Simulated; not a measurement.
Isomers of C2H8BN, relaxed with PBE0-D4/def2-TZVP; electronic energies, one conformer each and not always the lowest. Functionals use def2-TZVPP; CBS adds triple-zeta CCSD(T) − MP2 to the MP2 limit of def2-TZVPP and def2-QZVPP.

Task: Order them by energy at frozen-core CCSD(T)/CBS, lowest first. (An estimate is asked.)
A. `BNCC`
B. `BN(C)C`
C. `CB(C)N`
D. `CBNC`

Result: C (0.0 kJ/mol), D (74.6 kJ/mol), A (109.7 kJ/mol), B (138.7 kJ/mol).

Task: How do MP2/CBS(def2), r2SCAN-D4, ωB97M-V, PBE-D4 place them (kJ/mol, against `CB(C)N`)? (An estimate is asked.)

Result: The calculation gave: 
```csv
isomer,MP2/CBS(def2),r2SCAN-D4,ωB97M-V,PBE-D4
`BNCC`,113.5,116.5,112.1,110.8
`BN(C)C`,143.0,145.6,141.8,138.3
`CBNC`,78.0,76.9,75.2,72.4
```

Wall-clock times of runs on species here: PBE0-D4/def2-TZVP vibrational analysis (4 runs), 2.9 to 5 min each. They ran on 2 threads (processor not recorded). Development build of the program.
